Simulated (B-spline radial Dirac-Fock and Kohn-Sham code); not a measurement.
Method: independent-particle radiative and Coulomb Auger rates from relativistic LDA hole-state orbitals, with Dirac-Fock energies. Computed with an atomic code on a B-spline grid. Free neutral atoms.

Q: Order these holes by fluorescence yield, smallest first.
A. Sn L2 (2p1/2)
B. Er L3 (2p3/2)
C. Pa M4 (3d3/2)
D. Kr K (1s)
E. Mo K (1s)

A: C (0.0459), A (0.0684), B (0.202), D (0.647), E (0.764).
